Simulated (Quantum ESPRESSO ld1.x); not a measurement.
Results of a calculation; reference values are marked as such.
One sound ld1.x (Quantum ESPRESSO 7.5) input for neutral mendelevium gives E = -35645.762 hartree in 38 iterations:

```
 &input
    zed=101.0,
    iswitch=1,
    rel=1,
    dft='PBESOL',
    config='[Rn] 5f13 7s2',
    verbosity='high',
    prefix='ld1',
    max_out_wfc=37,
    file_charge='ld1.rho',
 /
```

Changed or added lines, one case at a time, and what came of them:

- dx=0.002: refused. The program stops in do_mesh with "ndmx is too small": the mesh holds 3500 points at most, so dx, xmin and rmax must fit that.
- config='[Rn] 5f13 7s2 1s1': refused. The program stops in el_config with "wavefunction 1S found too many times": the bracketed core already holds 1s.
- rel=2 cau_fact=70.60: crashed. The program stops in dirsol with "no classical turning point found": with c below Z the Dirac equation of a point nucleus has no 1s solution.
- rmax=5000.0: harmless. The energy moves by less than 1e-5 hartree against the default mesh (-35645.762 hartree).
- lsd=1 dft='BLYP': silently wrong. The run ends normally, but in this build (ld1.x 7.5) Etot and Exc of a spin-polarised run lack the gradient corrections of exchange and correlation and come out near their LSDA values (nitrogen, PBE: -54.132 hartree against -54.536 from two other codes). The eigenvalues and orbitals are those of the GGA; the energies must not be used.
- rel=3: refused. The program stops in ld1_readin with "wrong rel": rel takes 0, 1 or 2.
- config='[Rn] 5f13 7s2 7d-1': harmless. A negative occupation marks a state as unused; the result equals that of the sound run.
